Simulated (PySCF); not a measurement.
# Broadened absorption spectrum of C5H11PSi

Compound: C5H11PSi.
Numbering: `[CH3:1][C:2]#[C:3][P:4]([CH3:5])[SiH2:6][CH3:7]` (hydrogens: H8, H9, H10 on C1; H11, H12, H13 on C5; H14, H15 on Si6; H16, H17, H18 on C7)

Theory: TDDFT B3LYP/def2-SVPD, vertical, gas phase, core orbitals frozen in the response (PySCF). Isolated species at its GFN2-xTB geometry (one conformer only). GFN2-xTB frequencies show an imaginary mode (36i cm⁻¹), so this geometry is no minimum at that level. Torsions of this conformer, `[CH3:1][C:2]#[C:3][P:4]([CH3:5])[SiH2:6][CH3:7]`: C3–P4–Si6–C7 -72°.

Computed states:

```csv
state,E (eV),f
S1,4.86,0.023
S2,5.48,0.060
S3,5.68,0.039
S4,5.87,0.0097
S5,6.20,0.048
S6,6.23,0.102
S7,6.30,0.029
S8,6.56,0.096
```

Each state is given a Gaussian of 0.25 eV full width at half maximum, with ε(max) = 2.175×10⁸ f / Δν̃ (Δν̃ the width in cm⁻¹). The cross-section is σ = 3.8235×10⁻²¹ ε cm², given in Mb (10⁻¹⁸ cm²). The width is an assumption, not a result. The curve ends short of the highest state used, and states not computed would add to its high-energy end.

Problem. What does the envelope look like, and where are its maxima?

Solution. 
| E (eV) | σ (Mb) |
| --- | --- |
| 4.48 | 0.02 |
| 4.52 | 0.06 |
| 4.55 | 0.14 |
| 4.58 | 0.31 |
| 4.62 | 0.78 |
| 4.65 | 1.41 |
| 4.69 | 2.73 |
| 4.72 | 4.08 |
| 4.76 | 6.16 |
| 4.79 | 7.65 |
| 4.83 | 9.03 |
| 4.86 | 9.30 |
| 4.89 | 8.85 |
| 4.93 | 7.32 |
| 4.96 | 5.78 |
| 5.00 | 3.73 |
| 5.03 | 2.45 |
| 5.07 | 1.25 |
| 5.10 | 0.71 |
| 5.13 | 0.46 |
| 5.17 | 0.50 |
| 5.20 | 0.87 |
| 5.24 | 2.07 |
| 5.27 | 3.71 |
| 5.31 | 7.21 |
| 5.34 | 10.84 |
| 5.38 | 16.57 |
| 5.41 | 20.89 |
| 5.44 | 24.53 |
| 5.48 | 27.51 |
| 5.51 | 28.16 |
| 5.55 | 27.37 |
| 5.58 | 26.10 |
| 5.62 | 24.14 |
| 5.65 | 22.58 |
| 5.68 | 20.83 |
| 5.72 | 18.05 |
| 5.75 | 15.67 |
| 5.79 | 12.43 |
| 5.82 | 10.22 |
| 5.86 | 7.85 |
| 5.89 | 6.61 |
| 5.93 | 5.93 |
| 5.96 | 6.52 |

Maxima: 255 nm (4.86 eV), ε about 2400, made up of S1 (100%); 225 nm (5.51 eV), ε about 7400, made up of S2 (83%) and S3 (17%) (ε in L mol⁻¹ cm⁻¹; maxima over ε = 5, shares over 10%). At its high-energy end, 5.96 eV, the curve is still rising (ε about 1700, from S4, S5 and S6).

Problem. Coming from long wavelengths, where does ε first pass 100 L mol⁻¹ cm⁻¹?

Solution. At about 270 nm (4.59 eV), 0.27 eV below S1.

Problem. What would ε be at 5.51 eV, the highest of these maxima, with half the width (0.125 eV)?

Solution. About 10600 L mol⁻¹ cm⁻¹ against 7360, a factor of about 1.4; a lone state at its own centre would give exactly 2.

Problem. On this curve, what absorbance would a 10⁻⁴ mol/L sample give at 248 nm over a 1 cm path?

Solution. 248 nm is 4.999 eV, where ε is about 980 L mol⁻¹ cm⁻¹, so A = ε c l ≈ 0.098 (Beer–Lambert, with the gas-phase spectrum and the assumed width).

Cost: about 1.7 min of CPU time on one thread; the machine was shared, so the figure is rough.
